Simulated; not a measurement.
Reactions of CH₄AlFS, SMILES `[CH3][Al]([F])[SH]`.

Gas-phase electronic energies from the program, PBE0-D4/def2-TZVP geometries. CCSD(T)/CBS adds triple-zeta CCSD(T) − MP2 to the extrapolated MP2 energy (def2 sets, frozen cores). This one scheme is used for every species. DFT in def2-TZVPP. Elements past krypton have def2 core potentials. For Ga, Ge, Na, Sn outer-core shells are correlated without core-valence functions, which leaves a few kJ/mol of doubt a bond. Scalar relativity is left out up to krypton. Each species was taken in one conformer, which may not be the lowest.

```
                                                                                               reaction  r2SCAN-D4 (kcal/mol)  B2PLYP (kcal/mol)  MP2/CBS(def2) (kcal/mol)  CCSD(T)/CBS(def2) (kcal/mol)
                       `[CH3][Al]([F])[SH]` + `C=C(N)[O][GeH3]` → `[CH3][Al]([F])[O][GeH3]` + `C=C(N)S`                  -8.5              -10.8                     -11.8                         -10.1
                   `[CH3][Al]([F])[SH]` + `C#C[SiH2][SiH2]C` → `C#[C][Al]([CH3])[F]` + `C[SiH2][SiH2]S`                   8.2                8.0                       8.1                           7.9
                                         `[CH3][Al]([F])[SH]` + `CO[Si]C` → `CC[Si]OC` + `[F][AlH][SH]`                  16.5               15.7                      15.4                          15.1
                                                `[CH3][Al]([F])[SH]` + NH₃ → `[NH2][Al]([F])[SH]` + CH₄                 -21.6              -22.2                     -21.9                         -21.3
                           `[CH3][Al]([F])[SH]` + `N[CH2][GeH3]` → `[CH3][GeH2][CH2]N` + `[F][AlH][SH]`                   5.7                4.8                       4.0                           4.3
`[CH3][Al]([F])[SH]` + `N#[C][Sn]([Cl])([Cl])[Cl]` → `[CH3][Al]([F])[C]#N` + `[SH][Sn]([Cl])([Cl])[Cl]`                  -4.5               -4.3                      -4.4                          -3.7
                      `[CH3][Al]([F])[SH]` + `C#[C][GaH][Cl]` → `[F][Al]([SH])[Cl]` + `C#[C][GaH][CH3]`                  -4.1               -4.0                      -5.9                          -5.3
                                  `[CH3][Al]([F])[SH]` + `[OH][Na]` → `[OH][Al]([F])[SH]` + `[CH3][Na]`                   0.4               -1.6                       1.9                           1.1
                                         `[CH3][Al]([F])[SH]` + `CC=O` → `C[C](=O)[Al]([CH3])[F]` + H₂S                  35.0               34.4                      35.7                          34.3
                                                 `[CH3][Al]([F])[SH]` + H₂O → `[OH][Al]([F])[SH]` + CH₄                 -32.3              -33.0                     -31.8                         -31.1
```

Largest T1 diagnostic: 0.014, for `CC=O`.

Wall-clock times of runs on species here (3 to 13 atoms): PBE0-D4/def2-TZVPP single point (28 runs), 0.2 to 7 s each; r2SCAN-D4/def2-TZVPP single point (28 runs), 0.45 to 12 s each; PBE0-D4/def2-TZVP relaxation (28 runs), 0.6 s to 2.4 min each; CCSD(T)/def2-TZVPP single point (28 runs), 0.3 s to 7.1 min each; PBE0-D4/def2-TZVP vibrational analysis (23 runs), 0.8 s to 5.1 min each. They ran on 2 to 4 threads of various AMD EPYC, Arm Neoverse and Intel Xeon processors (where recorded). Some hosts were shared, so the times are rough. The program was a development build.
